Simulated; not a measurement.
Species: Md2+. Configuration: [Rn] 5f13 (the NIST ground configuration). Method: scalar-relativistic Kohn-Sham, PBEsol, spin-polarised, spherical densities, point nucleus; open shells are filled with parallel spins first (spin-orbit coupling, left out, can overturn this in heavy ions); computed with a radial shooting solver on a logarithmic mesh with Libxc functionals.

Normalised radial functions P(r) = r R(r), r in bohr:

r	6p up	7s up	7s down
0.00109	0.0036	0.0346	0.0344
0.001279	0.0047	0.0375	0.0373
0.001501	0.0060	0.0405	0.0403
0.001747	0.0075	0.0433	0.0431
0.00205	0.0097	0.0461	0.0459
0.002406	0.0123	0.0487	0.0485
0.002801	0.0155	0.0508	0.0506
0.003287	0.0197	0.0524	0.0522
0.003857	0.0250	0.0532	0.0530
0.004491	0.0312	0.0529	0.0527
0.00527	0.0393	0.0511	0.0509
0.006184	0.0490	0.0475	0.0473
0.007199	0.0601	0.0421	0.0419
0.008448	0.0738	0.0339	0.0338
0.009914	0.0896	0.0230	0.0229
0.01154	0.1062	0.0101	0.0100
0.01354	0.1249	-0.0060	-0.0060
0.01589	0.1436	-0.0238	-0.0237
0.0185	0.1597	-0.0413	-0.0412
0.02171	0.1722	-0.0584	-0.0582
0.02548	0.1768	-0.0715	-0.0713
0.02967	0.1701	-0.0776	-0.0773
0.03481	0.1472	-0.0740	-0.0738
0.04085	0.1050	-0.0580	-0.0578
0.04756	0.0462	-0.0307	-0.0306
0.05581	-0.0319	0.0085	0.0085
0.06549	-0.1170	0.0521	0.0519
0.07625	-0.1894	0.0881	0.0878
0.08948	-0.2359	0.1079	0.1075
0.105	-0.2304	0.0980	0.0976
0.1222	-0.1643	0.0566	0.0563
0.1434	-0.0346	-0.0137	-0.0136
0.1683	0.1283	-0.0902	-0.0898
0.196	0.2660	-0.1405	-0.1399
0.23	0.3342	-0.1417	-0.1412
0.2699	0.2786	-0.0782	-0.0779
0.3142	0.1079	0.0272	0.0271
0.3687	-0.1453	0.1427	0.1421
0.4327	-0.3788	0.2074	0.2067
0.5037	-0.4865	0.1843	0.1836
0.5911	-0.4157	0.0679	0.0676
0.6937	-0.1615	-0.1016	-0.1012
0.8075	0.1811	-0.2490	-0.2480
0.9476	0.5431	-0.3270	-0.3261
1.112	0.8113	-0.2916	-0.2914
1.295	0.9313	-0.1562	-0.1574
1.519	0.9140	0.0588	0.0561
1.783	0.7849	0.2956	0.2920
2.076	0.6073	0.4909	0.4872
2.436	0.4121	0.6238	0.6211
2.858	0.2465	0.6620	0.6609
3.327	0.1334	0.6146	0.6152
3.905	0.0602	0.4988	0.5006
4.582	0.0227	0.3512	0.3535
5.335	0.0074	0.2185	0.2205
6.26	0.0018	0.1126	0.1141
7.346	0.0003	0.0482	0.0491
8.552	0.0000	0.0177	0.0181
10.04	0.0000	0.0049	0.0050

6p up: eigenvalue -40.450 eV, 4 radial nodes at r = 0.0524, 0.149, 0.337, 0.747 bohr, <r> = 1.57 bohr, 90 % of the charge inside 2.28 bohr. 7s up (empty): eigenvalue -15.840 eV, 6 radial nodes at r = 0.0128, 0.0540, 0.139, 0.303, 0.632, 1.46 bohr, <r> = 3.16 bohr, 90 % of the charge inside 4.53 bohr. 7s down (empty): eigenvalue -15.766 eV, 6 radial nodes at r = 0.0128, 0.0540, 0.139, 0.303, 0.632, 1.46 bohr, <r> = 3.17 bohr, 90 % of the charge inside 4.55 bohr.

Run time: the calculation behind this took 0.54 s of wall time on one thread (processor not recorded).
